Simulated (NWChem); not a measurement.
|  | SMILES | formula | geometry optimised at |
|---|---|---|---|
| A | COC=C(F)F | C3H4F2O | B3LYP/6-31G* (spherical d) |
| B | CO/C(F)=C/F | C3H4F2O | B3LYP/6-31G* (spherical d) |
| C | N#CC[SiH](F)F | C2H3F2NSi | B3LYP/6-31G* (spherical d) |
| D | C1[Si@H](F)[C@@H](F)N=1 | C2H3F2NSi | B3LYP/6-31G* (spherical d) |

Task: Rank by dipole moment, lowest first, as NWChem gives it at PBE/def2-TZVP. Flexible species stand in one conformer each, which need not be the lowest.

Result: D (1.65 D), A (2.28 D), B (2.57 D), C (2.98 D)
